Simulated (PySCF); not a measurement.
The dipole of `C[CH](C)[GeH]1[CH2]C[CH2]1` from its density and from atomic charges.

Coordinates (PBE0-D3(BJ)/def2-SVP, Å) and charges (e) from the PBE0/pcSseg-1 density (PySCF):

| atom | x | y | z | Mulliken | IAO | Hirshfeld | ESP-fitted |
| --- | --- | --- | --- | --- | --- | --- | --- |
| C1 | -2.696 | 1.076 | -0.097 | -0.2345 | -0.4036 | -0.1181 | -0.4329 |
| C2 | -2.040 | -0.278 | -0.355 | -0.5964 | -0.3218 | -0.0939 | +0.1726 |
| C3 | -2.066 | -1.173 | 0.878 | -0.2356 | -0.4020 | -0.1180 | -0.4100 |
| Ge4 | -0.200 | -0.031 | -1.017 | +0.5750 | +0.7403 | +0.3635 | +0.3311 |
| C5 | 1.084 | -1.540 | -1.017 | -0.4588 | -0.5053 | -0.1594 | -0.4037 |
| C6 | 2.113 | -0.597 | -0.346 | -0.1978 | -0.2453 | -0.0746 | +0.1278 |
| C7 | 1.217 | 0.513 | 0.257 | -0.4600 | -0.5085 | -0.1601 | -0.2902 |
| H8 | -2.719 | 1.705 | -1.001 | +0.1227 | +0.1368 | +0.0383 | +0.1001 |
| H9 | -2.158 | 1.639 | 0.685 | +0.1133 | +0.1311 | +0.0363 | +0.1030 |
| H10 | -3.737 | 0.954 | 0.249 | +0.1175 | +0.1338 | +0.0375 | +0.1205 |
| H11 | -2.583 | -0.784 | -1.174 | +0.1368 | +0.1353 | +0.0323 | +0.0132 |
| H12 | -1.497 | -0.727 | 1.711 | +0.1133 | +0.1291 | +0.0359 | +0.1168 |
| H13 | -1.637 | -2.167 | 0.680 | +0.1249 | +0.1345 | +0.0381 | +0.0953 |
| H14 | -3.099 | -1.324 | 1.237 | +0.1181 | +0.1344 | +0.0376 | +0.1044 |
| H15 | -0.213 | 0.790 | -2.329 | -0.0113 | -0.1002 | -0.0812 | -0.1018 |
| H16 | 0.743 | -2.332 | -0.331 | +0.1314 | +0.1351 | +0.0297 | +0.1140 |
| H17 | 1.399 | -2.011 | -1.959 | +0.1328 | +0.1398 | +0.0296 | +0.0884 |
| H18 | 2.769 | -0.161 | -1.118 | +0.1257 | +0.1331 | +0.0364 | +0.0285 |
| H19 | 2.777 | -1.093 | 0.384 | +0.1187 | +0.1293 | +0.0315 | -0.0127 |
| H20 | 1.630 | 1.531 | 0.237 | +0.1329 | +0.1396 | +0.0293 | +0.0540 |
| H21 | 0.914 | 0.282 | 1.291 | +0.1314 | +0.1347 | +0.0292 | +0.0814 |

Q: What dipole does each set of charges give (1 e·Å = 4.803 D), and what does the density give?

A: The full density gives (-0.60, -0.18, 0.27) D, 0.68 D in size; dipole vectors point from the negative to the positive end.

```tsv
scheme	μx	μy	μz	size (D)	share of the full size (%)	angle to the full dipole (°)
Mulliken	-0.31	0.77	-0.30	0.88	129	93
IAO	-0.94	0.42	-0.75	1.28	188	70
Hirshfeld	-0.67	0.15	-0.25	0.73	107	52
ESP-fitted	-0.59	-0.20	0.30	0.69	101	3
```

Q: Which set comes closest?

A: Length of the difference vector: ESP-fitted 0.04 D, Hirshfeld 0.62 D, Mulliken 1.14 D, IAO 1.23 D. Closest: ESP-fitted. 

Q: What is left for the Hirshfeld atoms' own dipoles?

A: The Hirshfeld atoms' densities add up to the full density, so μ = Σ q r + Σ (atomic dipoles). The atomic dipoles sum to (-0.60, -0.18, 0.27) − (-0.67, 0.15, -0.25) = (0.07, -0.33, 0.52) D, 0.62 D in size.

Q: With the origin at the mean of the coordinates, (-0.476, -0.273, -0.149) Å, which are the largest single terms, by size, of the Hirshfeld dipole along the direction of the full one?

A: C7 +1.18, C3 -1.16, Ge4 -1.13, C5 +1.06, C1 -0.92 D; all 21 atoms together +0.45 D. The single terms depend on the origin, their sum doesn't.

Q: Give the size of the full dipole in other units.

A: 0.68 D = 0.268 au = 0.142 e·Å = 2.27 × 10⁻³⁰ C·m.

Isolated species at its PBE0-D3(BJ)/def2-SVP geometry (one conformer only). The calculation is non-relativistic, for germanium too.

These values come from a run that also computed NMR shieldings. Hardware: one thread of an x86-64 server, no GPU (shared host). Cost: 54 s of wall time.

Conformer computed: `[CH3:1][CH:2]([CH3:3])[GeH:4]1[CH2:5][CH2:6][CH2:7]1`: C1–C2–Ge4–C5 164°.
